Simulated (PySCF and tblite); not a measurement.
Conformers and averaged properties: C4H2BrNO3, numbered as in [O:1]=[C:2]([OH:3])[c:4]1[o:5][n:6][cH:7][c:8]1[Br:9]

Geometries GFN2-xTB; weights from PBE0-D3(BJ)/pcSseg-1 energies and GFN2-xTB thermal corrections, with symmetry numbers and mirror pairs. Conformers within 2.5 kcal/mol (GFN2-xTB free energy) were kept, 4 at most. GIAO shieldings: PBE0/pcSseg-1. Shifts are against TMS (¹H), TMS (¹³C), NH3 (¹⁵N) at the same level. Run with PySCF (density fitting) and tblite.

Torsions listed: O1–C2–O3–H3, O3–C2–C4–O5.

| conformer | shape | symmetry | E(GFN2) kcal/mol | E(DFT) kcal/mol | G(298.15 K) kcal/mol | weight % | dipole D |
| --- | --- | --- | --- | --- | --- | --- | --- |
| 1 | 0°, 0° | Cs | 0.00 | 0.00 | 0.00 | 84.2 | 0.48 |
| 2 | 0°, 180° | Cs | 0.45 | 1.00 | 0.99 | 15.8 | 3.51 |

Weights (%) against temperature:

| T (K) | 1 | 2 | S(mix) cal/mol/K |
| --- | --- | --- | --- |
| 250 | 88.1 | 11.9 | 0.72 |
| 298.15 | 84.2 | 15.8 | 0.87 |
| 350 | 80.5 | 19.5 | 0.98 |

Averaged shifts at 298.15 K. ¹H: 8.40 (H7, 1H) ppm. ¹³C: 165.2 (C4), 160.4 (C2), 157.1 (C7), 131.7 (C8) ppm. ¹⁵N: 429.9 (N6) ppm.

Coordinates of conformer 1 (Å):

```xyz
11

O     2.035    0.863   -0.844
C     1.550    0.183    0.020
O     2.243   -0.418    0.983
C     0.104   -0.079    0.127
O    -0.402   -0.844    1.105
N    -1.733   -0.919    0.972
C    -2.081   -0.219   -0.068
C    -0.937    0.357   -0.669
Br   -0.859    1.444   -2.173
H     3.191   -0.230    0.890
H    -3.105   -0.135   -0.369
```

Coordinates of conformer 2 (Å):

```xyz
11

O     2.248   -1.116   -0.842
C     1.567   -0.339   -0.234
O     2.050    0.623    0.556
C     0.092   -0.315   -0.253
O    -0.578   -1.211   -0.992
N    -1.894   -1.009   -0.865
C    -2.078   -0.003   -0.061
C    -0.830    0.500    0.377
Br   -0.533    1.927    1.532
H     3.021    0.604    0.566
H    -3.060    0.342    0.190
```

The minima are those of GFN2-xTB; planar forms about aryl–S or allylic bonds may be saddles in DFT. Spin–orbit effects of the heavy atoms on shieldings are missing. H on N, O and S are left out: they exchange, and hydrogen bonds move them by several ppm. At a carbon that bears Br the missing effect is some 10 ppm, beside I tens of ppm. Unscaled ¹⁵N shifts at such levels can be off by tens of ppm; differences between conformers or isomers are more reliable. Shifts are unscaled: against experiment ¹³C can be off by 15 ppm or more and ¹H by 0.8 ppm.

Search and properties took 54 s on 1 thread of Arm Neoverse V1, shared host (rough), launched as `OMP_NUM_THREADS=1 python ens_run.py task.json out`.


¹⁵N shifts are against a computed isolated NH3 molecule, about 20 ppm from the liquid.

Conformer gaps in pcSseg-1 on xTB geometries can be 2 kcal/mol off for S=O, P=O and other polar bonds.